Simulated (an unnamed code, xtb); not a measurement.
## Ligand exchange: CH3I + NaI → I2 + CH3Na

Species: CH3I (methyl iodide) `CI`, singlet; NaI (Sodium Iodide), singlet; I2 (iodine), singlet; CH3Na `[CH3][Na]`, singlet. The partners trade CH3 for I: I–CH3 and Na–I bonds give way to I–I and Na–CH3.

Shapes, held fixed at every level: PBE0-D4/def2-TZVP. Programs: unnamed code, xtb 6.7.1. The zero-point and thermal change to 298 K, harmonic and unscaled (PBE0-D4/def2-TZVP), is -8.8 kJ/mol.

```json
{"level": "GFN0-xTB", "kind": "semi-empirical", "ΔH(298 K) (kJ/mol)": "+108.3", "less CCSD(T)/def2-TZVPP": "-152.5", "core time (sum over the molecules)": "–"}
{"level": "r2SCAN-D4/def2-TZVPP", "kind": "meta-GGA", "ΔH(298 K) (kJ/mol)": "+256.8", "less CCSD(T)/def2-TZVPP": "-4.0", "core time (sum over the molecules)": "15 s"}
{"level": "B3LYP-D4/def2-TZVPP", "kind": "global hybrid", "ΔH(298 K) (kJ/mol)": "+234.9", "less CCSD(T)/def2-TZVPP": "-25.9", "core time (sum over the molecules)": "12 s"}
{"level": "BHLYP-D4/def2-TZVPP", "kind": "global hybrid", "ΔH(298 K) (kJ/mol)": "+259.4", "less CCSD(T)/def2-TZVPP": "-1.4", "core time (sum over the molecules)": "11 s"}
{"level": "PBE0-D4/def2-TZVPP", "kind": "global hybrid", "ΔH(298 K) (kJ/mol)": "+248.9", "less CCSD(T)/def2-TZVPP": "-11.9", "core time (sum over the molecules)": "8.4 s"}
{"level": "wB97X-V/def2-TZVPP", "kind": "range-separated hybrid", "ΔH(298 K) (kJ/mol)": "+260.9", "less CCSD(T)/def2-TZVPP": "+0.1", "core time (sum over the molecules)": "31 s"}
{"level": "B2PLYP/def2-TZVPP", "kind": "double hybrid", "ΔH(298 K) (kJ/mol)": "+249.8", "less CCSD(T)/def2-TZVPP": "-11.0", "core time (sum over the molecules)": "16 s"}
{"level": "CCSD/def2-TZVPP", "kind": "coupled cluster or CI", "ΔH(298 K) (kJ/mol)": "+266.6", "less CCSD(T)/def2-TZVPP": "+5.8", "core time (sum over the molecules)": "–"}
{"level": "CCSD(T)/def2-TZVPP", "kind": "coupled cluster or CI", "ΔH(298 K) (kJ/mol)": "+260.8", "less CCSD(T)/def2-TZVPP": "0.0", "core time (sum over the molecules)": "56 s"}
```

The highest level, CCSD(T)/def2-TZVPP, gives ΔH(298 K) = +260.8 kJ/mol; the levels span +108.3 to +266.6. GFN0-xTB strays far from the other rows. The column of differences is taken from that level and isn't an error. No measured value is set beside it here. For atoms past krypton def2 sets carry core potentials with scalar relativity. Outer-core shells of I, Na are correlated in most correlated rows, in sets that cover them unevenly. Core time is wall time times threads, on shared x86 and Arm servers, and rough.

Cost: timed runs on various AMD EPYC, Arm Neoverse and Intel Xeon processors. For example: BHLYP-D4/def2-TZVPP single point in the unnamed code (4 runs, 2 to 5 atoms), 0.55 to 0.95 s each on 2 to 4 threads; wB97X-V/def2-TZVPP single point in the unnamed code (4 runs, 2 to 5 atoms), 1.3 to 2.2 s each on 2 to 4 threads; PBE0-D4/def2-TZVP vibrational analysis in the unnamed code (4 runs, 2 to 5 atoms), 3.5 to 15 s each on 2 to 4 threads. The times give a sense of scale, and aren't a controlled comparison. The hosts were shared, and the unnamed code was a development build.
